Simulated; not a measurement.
Np4+, configuration [Xe] 4f14 5d10 5f3 6s1.5 6p6 7p0.5 (fractional occupations, a model configuration). All-electron calculation, scalar-relativistic Kohn-Sham, BP86, spin-polarised, spherical densities, finite nucleus; open shells are filled with parallel spins first (spin-orbit coupling, left out, can overturn this in heavy ions); Fermi nuclear charge, rms radius 5.7436 fm. Program: a radial shooting solver on a logarithmic mesh with Libxc functionals.

Unscreened Slater integrals over Kohn-Sham orbitals (eV). They are taken over the spin-up orbitals. Empty in this configuration: 6d.

\begin{tabular}{lr}
integral & value \\ \hline
F0(7p,7p) & 6.9017 \\
F2(7p,7p) & 3.8432 \\
F0(7p,5f) & 8.7462 \\
F2(7p,5f) & 2.0612 \\
G2(7p,5f) & 0.55113 \\
G4(7p,5f) & 0.51364 \\
F0(7p,6p) & 8.4339 \\
F2(7p,6p) & 2.6552 \\
G0(7p,6p) & 0.48033 \\
G2(7p,6p) & 0.69568 \\
F0(7p,6s) & 8.6378 \\
G1(7p,6s) & 0.88346 \\
F0(7p,6d) & 8.0072 \\
F2(7p,6d) & 3.3584 \\
G1(7p,6d) & 1.5649 \\
G3(7p,6d) & 1.3333 \\
F0(5f,5f) & 19.751 \\
F2(5f,5f) & 9.9609 \\
F4(5f,5f) & 6.5273 \\
F6(5f,5f) & 4.7969 \\
F0(5f,6p) & 16.310 \\
F2(5f,6p) & 7.5205 \\
G2(5f,6p) & 5.0442 \\
G4(5f,6p) & 3.7601 \\
F0(5f,6s) & 18.323 \\
G3(5f,6s) & 5.9944 \\
F0(5f,6d) & 13.039 \\
F2(5f,6d) & 4.8442 \\
F4(5f,6d) & 2.6982 \\
G1(5f,6d) & 2.6796 \\
G3(5f,6d) & 2.1341 \\
G5(5f,6d) & 1.6490 \\
F0(6p,6p) & 14.650 \\
F2(6p,6p) & 8.0741 \\
F0(6p,6s) & 15.812 \\
G1(6p,6s) & 9.9948 \\
F0(6p,6d) & 12.267 \\
F2(6p,6d) & 6.1593 \\
G1(6p,6d) & 6.8330 \\
G3(6p,6d) & 4.3564 \\
F0(6s,6s) & 17.474 \\
F0(6s,6d) & 12.816 \\
G2(6s,6d) & 3.5955 \\
F0(6d,6d) & 10.910 \\
F2(6d,6d) & 5.9488 \\
F4(6d,6d) & 4.0514 \\
\end{tabular}

Derived for the open shells (J is the average intra-shell exchange parameter used in DFT+U). 5f: F4/F2 = 0.655, F6/F2 = 0.482, J = (286 F2 + 195 F4 + 250 F6)/6435 = 0.8269 eV. 7p: J = F2/5 = 0.7686 eV.

The calculation behind this took 0.47 s of wall time on one thread (processor not recorded).
